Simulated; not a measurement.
C24H8ClMnN16⁻, that is MnCl tetrapyrazinoporphyrazine with one electron more. Total charge -1; quartet. Geometry PBE-D4/def2-SVP, that of the neutral quintet; atoms count from 1.

Cartesian coordinates in Å:
```
C 3.5681 2.0667 4.9594
C 2.3295 2.0386 5.6582
N 1.1729 1.6713 5.0905
C 1.3044 1.3272 3.8030
C 2.5349 1.3549 3.1090
N 3.6925 1.7284 3.6691
C 2.2582 0.9155 1.7398
N 3.1866 0.8208 0.8050
C 2.9299 0.4370 -0.4324
N 1.7106 0.0690 -0.9766
C 1.8861 -0.2610 -2.3100
N 0.9728 -0.6590 -3.1772
C -0.3043 -0.7966 -2.8695
N -0.9168 -0.5769 -1.6470
C -2.2717 -0.8407 -1.7603
N -3.1994 -0.7516 -0.8243
C -2.9428 -0.3676 0.4132
N -1.7222 -0.0075 0.9594
C -1.8988 0.3309 2.2906
N -0.9852 0.7285 3.1576
C 0.2910 0.8716 2.8491
N 0.9053 0.6406 1.6296
C -3.3171 0.1858 2.6246
N -3.9486 0.4067 3.7846
C -5.2646 0.1635 3.7223
C -5.9223 -0.2768 2.5403
N -5.2863 -0.4890 1.3803
C -3.9703 -0.2514 1.4502
C -2.5536 -1.2502 -3.1378
N -3.7162 -1.5943 -3.7064
C -3.5938 -1.9181 -5.0007
C -2.3549 -1.8901 -5.6990
N -1.1959 -1.5374 -5.1269
C -1.3229 -1.2223 -3.8315
C 3.3005 -0.0927 -2.6501
N 3.9277 -0.2875 -3.8172
C 5.2418 -0.0335 -3.7572
C 5.8991 0.4061 -2.5748
N 5.2650 0.6070 -1.4118
C 3.9534 0.3439 -1.4755
H 4.4852 2.3827 5.4871
H 2.2961 2.3326 6.7221
H -5.8495 0.3217 4.6454
H -7.0116 -0.4567 2.5564
H -4.5140 -2.2161 -5.5334
H -2.3244 -2.1666 -6.7676
H 5.8245 -0.1766 -4.6842
H 6.9860 0.6002 -2.5950
Mn 0.0413 -0.2356 0.0645
Cl 0.4239 -2.3951 0.6550
```

Single mean-field runs in def2-SVP are fitted with def2-universal-jkfit. The charge -1 quartet is spin-contaminated (final ⟨S²⟩ up to 4.72, 3.75 for a pure state).

(1) Estimate the Mulliken populations of the heavy atoms from the PBE0/def2-SVP orbitals of the program.

(2) Where does the spin sit?

(3) And the Mayer bond orders between heavy atoms (over 0.3, the first 40 of 53)?

Answers

(1) 
```
atom  charge (e)  spin (α − β)  d electrons
  C1        0.03          0.04            –
  C2        0.02         -0.06            –
  N3       -0.10          0.03            –
  C4       -0.03         -0.05            –
  C5       -0.02          0.03            –
  N6       -0.11         -0.04            –
  C7        0.15         -0.16            –
  N8       -0.07          0.08            –
  C9        0.15         -0.16            –
 N10       -0.47         -0.09            –
 C11        0.19          0.05            –
 N12       -0.11         -0.12            –
 C13        0.19          0.05            –
 N14       -0.47         -0.09            –
 C15        0.15         -0.16            –
 N16       -0.07          0.08            –
 C17        0.15         -0.16            –
 N18       -0.47         -0.09            –
 C19        0.19          0.05            –
 N20       -0.11         -0.12            –
 C21        0.19          0.05            –
 N22       -0.47         -0.09            –
 C23       -0.03         -0.05            –
 N24       -0.10          0.03            –
 C25        0.02         -0.06            –
 C26        0.03          0.04            –
 N27       -0.11         -0.04            –
 C28       -0.02          0.03            –
 C29       -0.02          0.03            –
 N30       -0.11         -0.04            –
 C31        0.03          0.04            –
 C32        0.02         -0.06            –
 N33       -0.10          0.03            –
 C34       -0.03         -0.05            –
 C35       -0.03         -0.05            –
 N36       -0.10          0.03            –
 C37        0.02         -0.06            –
 C38        0.03          0.04            –
 N39       -0.11         -0.04            –
 C40       -0.02          0.03            –
Mn49        0.92          3.89         5.06
Cl50       -0.44          0.19            –
```
Mulliken values depend strongly on the basis.

(2) Summed by element: C -0.60, N -0.47, H 0.00, Mn 3.89, Cl 0.19, of 3 unpaired in all. Largest on single atoms: Mn49 3.89, Cl50 0.19, C15 -0.16.

(3) N10–Mn49 0.56 (1.99 Å); N14–Mn49 0.56 (1.99 Å); N18–Mn49 0.56 (1.99 Å); N22–Mn49 0.56 (1.99 Å); Mn49–Cl50 0.91 (2.27 Å); C1–C2 1.30 (1.42 Å); C1–N6 1.54 (1.34 Å); C2–N3 1.53 (1.34 Å); N3–C4 1.52 (1.34 Å); C4–C5 1.27 (1.41 Å); C4–C21 1.06 (1.46 Å); C5–N6 1.50 (1.34 Å); C5–C7 1.08 (1.46 Å); C7–N8 1.56 (1.32 Å); C7–N22 1.14 (1.38 Å); N8–C9 1.56 (1.32 Å); C9–N10 1.14 (1.38 Å); C9–C40 1.08 (1.46 Å); N10–C11 1.23 (1.38 Å); C11–N12 1.54 (1.32 Å); C11–C35 1.06 (1.46 Å); N12–C13 1.54 (1.32 Å); C13–N14 1.23 (1.38 Å); C13–C34 1.06 (1.46 Å); N14–C15 1.14 (1.38 Å); C15–N16 1.56 (1.32 Å); C15–C29 1.08 (1.46 Å); N16–C17 1.56 (1.32 Å); C17–N18 1.14 (1.38 Å); C17–C28 1.08 (1.46 Å); N18–C19 1.23 (1.38 Å); C19–N20 1.54 (1.32 Å); C19–C23 1.06 (1.46 Å); N20–C21 1.54 (1.32 Å); C21–N22 1.23 (1.38 Å); C23–N24 1.52 (1.34 Å); C23–C28 1.27 (1.41 Å); N24–C25 1.53 (1.34 Å); C25–C26 1.30 (1.42 Å); C26–N27 1.54 (1.34 Å).
